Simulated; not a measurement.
Cost and result up the ladder for C21H28, a nanocrystal cut from hexagonal diamond (49 atoms). Total charge 0; singlet. Geometry: PBE-D4/def2-SVP.

```tsv
atom	x (Å)	y (Å)	z (Å)
C1	1.416	-1.895	-2.000
C2	-0.044	-1.445	-1.743
C3	-0.414	-2.346	1.128
C4	-1.893	-1.926	1.290
C5	1.922	-1.607	0.431
C6	2.349	-1.204	-0.990
C7	0.464	-1.141	0.725
C8	-0.113	-0.452	-0.565
C9	-2.013	-0.407	1.127
C10	-1.587	0.012	-0.293
C11	2.233	0.318	-1.172
C12	0.778	0.801	-0.893
C13	0.216	1.552	-2.119
C14	-1.699	1.536	-0.492
C15	-1.272	1.918	-1.913
C16	0.393	-0.112	1.893
C17	-1.105	0.321	2.138
C18	1.254	1.113	1.579
C19	0.699	1.778	0.318
C20	-1.279	1.837	1.957
C21	-0.797	2.226	0.550
H22	1.514	-2.997	-1.904
H23	1.733	-1.641	-3.034
H24	-0.699	-2.313	-1.525
H25	-0.483	-0.970	-2.644
H26	-0.308	-3.160	0.383
H27	-0.005	-2.754	2.077
H28	-2.532	-2.426	0.531
H29	-2.288	-2.229	2.282
H30	1.992	-2.711	0.532
H31	2.629	-1.190	1.179
H32	3.397	-1.524	-1.170
H33	-3.067	-0.092	1.294
H34	-2.261	-0.488	-1.024
H35	2.524	0.582	-2.211
H36	2.957	0.841	-0.513
H37	0.355	0.943	-3.035
H38	0.838	2.461	-2.268
H39	-2.754	1.845	-0.320
H40	-1.916	1.385	-2.644
H41	-1.443	3.002	-2.077
H42	0.783	-0.619	2.803
H43	-1.408	0.030	3.166
H44	2.313	0.821	1.434
H45	1.264	1.821	2.431
H46	1.314	2.669	0.064
H47	-2.350	2.108	2.075
H48	-0.731	2.400	2.739
H49	-0.875	3.326	0.419
```

The program on 2 threads of AMD EPYC 7R13 on a shared host and a share (18 GiB) of an NVIDIA H100 80GB HBM3. Times are rough, and most runs start from the orbitals of an earlier one. PBE0-D4/def2-TZVP serves as the yardstick here, not as an exact answer. Differences are given only for rows in sets of like size (and for xTB, whose basis is part of the method), since another set adds its own error. Binding counts from free atoms at the same level (C triplet, H doublet; other spins of the atoms weren't run), without zero-point energy or a counterpoise term.

Single mean-field runs in def2-SVP, def2-TZVP are fitted with def2-universal-jkfit.

```tsv
level	functions	wall time	binding energy per atom (eV)	difference from PBE0-D4/def2-TZVP (eV)
PBE0-D4/def2-SVP	434	5.5 s	4.84	–
PBE-D4/def2-SVP	434	7.5 s	4.89	–
PBE-D4/def2-TZVP	819	9 s	4.82	0.06
PBE0-D4/def2-TZVP (with forces)	819	9.5 s	4.76	0.00
r2SCAN-D4/def2-TZVP	819	10 s	4.70	-0.06
```
